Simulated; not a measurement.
Reactions of C₄H₉BCl₂, SMILES `CC(C)CB(Cl)Cl`.

Gas-phase electronic energies from the program, PBE0-D4/def2-TZVP geometries. CCSD(T)/CBS is the MP2 limit (def2-TZVPP, def2-QZVPP) plus CCSD(T) − MP2 in def2-TZVPP, frozen cores. This one scheme is used for every species, atoms too. No spin–orbit coupling; open shells (•) take unrestricted orbitals. Spin–orbit coupling would lower the free atoms: a little for B, C, Cl. Elements past krypton have def2 core potentials. For Cd, In outer-core shells are correlated without core-valence functions, so the limit isn't a true one: a few kJ/mol of doubt a bond, and 10 to 20 or more in all where bonds break to atoms. Each species was taken in one conformer, which may not be the lowest.

Q: Order these by ΔE at CCSD(T)/CBS, lowest first. (An estimate is asked.)
A. `CC(C)CB(Cl)Cl` + CH₃SH → `CC(C)CCS` + `ClBCl`
B. `CC(C)CB(Cl)Cl` + `[OH][In]([Cl])[Cl]` → `CC(C)[O][In]([Cl])[Cl]` + `CB(Cl)Cl`
C. `CC(C)CB(Cl)Cl` + `[OH][Cd][OH]` → `CC(C)[O][Cd][OH]` + `CB(Cl)Cl`
D. `CC(C)CB(Cl)Cl` + `C=C` → `C=CCB(Cl)Cl` + `CCC`
E. `CC(C)CB(Cl)Cl` → B• + 4 C• + 2 Cl• + 9 H•
F. `CC(C)CB(Cl)Cl` + `ClCCl` → `ClB(Cl)Cl` + `CC(C)CCCl`
G. `CC(C)CB(Cl)Cl` + H₂ → `CB(Cl)Cl` + `CCC`
H. `CC(C)CB(Cl)Cl` + H–F → `CC(C)CF` + `ClBCl`

A: F (-106.3 kJ/mol), G (-57.5 kJ/mol), D (-1.9 kJ/mol), B (+24.6 kJ/mol), C (+33.0 kJ/mol), A (+44.4 kJ/mol), H (+92.1 kJ/mol), E (+6287.7 kJ/mol).

Largest T1 diagnostic: 0.017, for `[OH][Cd][OH]`.

Wall times of runs on species here (2 to 18 atoms): PBE0-D4/def2-TZVPP single point (18 runs), 0.05 to 16 s each on 2 to 4 threads, plus one NVIDIA H100 GPU for 5 of the runs; PBE0-D4/def2-TZVP vibrational analysis (15 runs), 0.15 s to 3.3 min each on 2 to 4 threads, plus one NVIDIA H100 GPU for 2 of the runs. They ran on various AMD EPYC, Arm Neoverse and Intel Xeon processors (where recorded). Some hosts and some GPUs were shared with other jobs. The program was a development build.
